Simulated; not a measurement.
Relative energy of two structures of CH6LiSbSi

Structure a: a singlet given by its coordinates. Structure b: `[Li][SiH2][SbH][CH3]`, a singlet. Both are isolated molecules in the gas phase, relaxed with PBE0-D3(BJ)/def2-SVP; the shapes shown needn't be the lowest conformers.

a (Å):

```yaml
atoms:
  - { symbol: C, position_ang: [-2.7922, -0.6484, -0.2550] }
  - { symbol: Li, position_ang: [-1.9666, 0.9733, -1.1106] }
  - { symbol: Sb, position_ang: [0.1273, 1.3701, 0.8400] }
  - { symbol: Si, position_ang: [-1.7746, -0.4799, 1.2399] }
  - { symbol: H, position_ang: [-2.5302, -1.5517, -0.8318] }
  - { symbol: H, position_ang: [-3.8668, -0.6587, -0.0134] }
  - { symbol: H, position_ang: [-0.9023, -1.5998, 1.7381] }
  - { symbol: H, position_ang: [-2.4595, 0.1261, 2.4294] }
  - { symbol: H, position_ang: [-1.0499, 2.4438, 0.1218] }
  - { symbol: H, position_ang: [0.4130, 0.7502, -0.7572] }
```

Close contacts (Å): C1–Li2 2.01, C1–Si4 1.82, Li2–Sb3 2.89, Sb3–Si4 2.68, C1–H5 1.10, C1–H6 1.10, Li2–H9 2.13, Sb3–H9 1.75, Sb3–H10 1.74, Si4–H7 1.50, Si4–H8 1.50.

b (Å):

```xyz
10

C    -0.0250   -0.1635    1.1225
Li   -5.3518    0.9179   -0.7836
Sb   -1.4715    1.4270    0.7365
Si   -3.0500    0.0644   -0.8243
H    -2.8080   -1.3666   -0.3943
H    -2.2871    0.1446   -2.1285
H    -2.4153    1.0609    2.1337
H     0.6142    0.1078    1.9749
H    -0.5443   -1.1089    1.3253
H     0.6000   -0.2790    0.2259
```

Estimate which is lower in electronic energy at CCSD(T)/def2-SVP + ΔMP2/def2-TZVPP, and by roughly how much.

Too close to call at this level: CCSD(T)/def2-SVP + ΔMP2/def2-TZVPP gives E(b) − E(a) = +0.038 eV.

How the difference moves with the method:

| level | geometry | E(b) − E(a) (eV) | departure from the last row (eV) | job, with rough time for the two |
| --- | --- | --- | --- | --- |
| PBE0-D3(BJ)/def2-SVP | PBE0-D3(BJ)/def2-SVP | +0.025 | −0.013 | optimisation, 64 s |
| HF/def2-SVP | PBE0-D3(BJ)/def2-SVP | −0.122 | −0.161 | part of the CCSD(T) run |
| MP2/def2-SVP | PBE0-D3(BJ)/def2-SVP | −0.023 | −0.061 | part of the CCSD(T) run |
| CCSD(T)/def2-SVP | PBE0-D3(BJ)/def2-SVP | −0.059 | −0.097 | single point |
| CCSD(T)/def2-SVP + ΔMP2/def2-TZVPP | PBE0-D3(BJ)/def2-SVP | +0.038 |  | single point, 23 s |

The largest departure from CCSD(T)/def2-SVP + ΔMP2/def2-TZVPP is that of HF/def2-SVP, 0.161 eV. Levels run at GFN2-xTB geometries aren't shown. The last row adds to CCSD(T) the change of the MP2 difference between the two basis sets, here +0.097 eV.

With harmonic frequencies from PBE0-D3(BJ)/def2-SVP (ideal gas, rigid rotor, one conformer each, 298.15 K, 1 atm): on the last row, ΔE + ΔZPE = +0.156 eV. A mode under 50 cm⁻¹ makes harmonic enthalpies and free energies unreliable, so none is given.

The correlated steps freeze 10 core orbitals; the filled d shell of Sb is correlated; the last core shell of Li is correlated, in a basis made for valence electrons. Atoms past krypton carry core potentials in the def2 sets and no spin–orbit term is included. Run with an electronic-structure code; the last row on 2 threads of Arm Neoverse V2 on a shared host.

Run times: 10 timed runs behind this (inputs of 10 atoms) took 4.5 s to 1.7 min of wall time each (median 25 s), on 2 threads of Arm Neoverse V2. Launch command: `dft run input.yaml --threads 2 --pin off --max-ram 4350MiB --events-out events.jsonl --progress --plain --runs-dir runs`. The machines were shared, so the times are rough. The program was a development build.
